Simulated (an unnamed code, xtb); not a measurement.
# C4H4ClFN2: 4 structures ranked

4 gas-phase structures of C4H4ClFN2, from a drawn sample of its isomers (lower ones may exist). Each was relaxed with GFN2-xTB:

A. `Cn1nc(Cl)cc1F`, a singlet
B. `Cn1cc(Cl)nc1F`, a singlet
C. `Cc1nc(F)c(Cl)[nH]1`, a singlet
D. `Cn1ncc(F)c1Cl`, a singlet

Task: Make a reasoned guess at their ranking by r2SCAN-D4/def2-SVP single-point energy.

Result: Calculated order at r2SCAN-D4/def2-SVP: C (0.0), B (5.1), A (17.3), D (22.3) kcal/mol.

Energies above the lowest of each column, in kcal/mol; the last columns are at PBE0-D3(BJ)/def2-SVP geometries and were run for some of them only (a dash: not run or not comparable):

```json
{"structure": "C", "GFN2-xTB": "1.6", "HF/STO-3G": "0.0", "r2SCAN-D4/def2-SVP": "0.0", "PBE0-D3(BJ)/def2-SVP": "0.0", "CCSD(T)/def2-SVP + ΔMP2/def2-TZVPP": "0.0"}
{"structure": "B", "GFN2-xTB": "0.0", "HF/STO-3G": "2.0", "r2SCAN-D4/def2-SVP": "5.1", "PBE0-D3(BJ)/def2-SVP": "4.5", "CCSD(T)/def2-SVP + ΔMP2/def2-TZVPP": "4.6"}
{"structure": "A", "GFN2-xTB": "12.2", "HF/STO-3G": "10.4", "r2SCAN-D4/def2-SVP": "17.3", "PBE0-D3(BJ)/def2-SVP": "17.4", "CCSD(T)/def2-SVP + ΔMP2/def2-TZVPP": "–"}
{"structure": "D", "GFN2-xTB": "14.6", "HF/STO-3G": "15.2", "r2SCAN-D4/def2-SVP": "22.3", "PBE0-D3(BJ)/def2-SVP": "–", "CCSD(T)/def2-SVP + ΔMP2/def2-TZVPP": "–"}
```

CCSD(T)/def2-SVP + ΔMP2/def2-TZVPP puts C lowest of those it was run on; GFN2-xTB picks B. Some further structures that were screened fall inside this span and aren't listed. Frequencies (GFN2-xTB) were run for B, C alone. ΔMP2 is the change of the MP2 energy from the smaller to the larger basis.

Over these structures GFN2-xTB departs from r2SCAN-D4/def2-SVP by 2.8 kcal/mol on average once a common shift is removed. The r2SCAN-D4/def2-SVP energy: about 1.8 s on a shared host (unnamed code).

Hardware for the timed runs behind this: 4 threads of Arm Neoverse V1. The machines were shared with other jobs. The unnamed code was a development build.
